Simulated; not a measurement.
Values are calculated unless marked as measured or tabulated.
All-electron atom: the nobelium ion No2+ in [Hg] 5f14 6p5.75 6d0.25 (fractional occupations, a model configuration). Code: a radial shooting solver on a logarithmic mesh with Libxc functionals. Model: scalar-relativistic Kohn-Sham, Wu-Cohen GGA, spin-polarised, spherical densities, finite nucleus; open shells are filled with parallel spins first (spin-orbit coupling, left out, can overturn this in heavy ions); Fermi nuclear charge, rms radius 5.9 fm (estimated from 0.836 A^(1/3) + 0.57 fm).

Radial electron density D(r) = 4 pi r^2 rho(r):

| r (bohr) | D(r) (e/bohr) | spin D(r) |
|---|---|---|
| 0.0006714 | 24.21 | -0.0000137 |
| 0.0009173 | 35.13 | -0.0000186 |
| 0.001253 | 49.90 | -0.0000233 |
| 0.001698 | 68.41 | -0.0000244 |
| 0.00232 | 91.24 | -0.0000127 |
| 0.00317 | 115.9 | 0.0000343 |
| 0.00433 | 138.1 | 0.000168 |
| 0.005916 | 151.6 | 0.000495 |
| 0.008082 | 151.1 | 0.00121 |
| 0.01104 | 139.3 | 0.00259 |
| 0.01496 | 132.1 | 0.00469 |
| 0.02044 | 149.9 | 0.00703 |
| 0.02793 | 189.4 | 0.00761 |
| 0.03816 | 206.3 | 0.00467 |
| 0.05213 | 177.4 | 0.00256 |
| 0.07121 | 168.0 | 0.00993 |
| 0.09729 | 201.6 | 0.0142 |
| 0.1319 | 174.2 | -0.00346 |
| 0.1801 | 132.1 | 0.00433 |
| 0.2461 | 153.2 | 0.0249 |
| 0.3362 | 104.8 | -0.000354 |
| 0.4593 | 56.59 | 0.0507 |
| 0.6275 | 54.43 | 0.0116 |
| 0.8572 | 36.02 | 0.00322 |
| 1.162 | 20.14 | 0.215 |
| 1.587 | 9.725 | 0.299 |
| 2.168 | 2.972 | 0.199 |
| 2.962 | 0.4999 | 0.0883 |
| 4.047 | 0.05689 | 0.0287 |
| 5.529 | 0.005600 | 0.00483 |
| 7.553 | 0.0002801 | 0.000273 |

D(r) has 5 maxima, at r = 0.00683, 0.0364, 0.103, 0.248, 0.565 bohr, and minima at 0.0145, 0.0642, 0.179, 0.502 bohr, inside which lie 1.80, 10.70, 30.28, 63.46 electrons.

Timing: the run behind this took 0.38 s of wall time on one thread (processor not recorded).
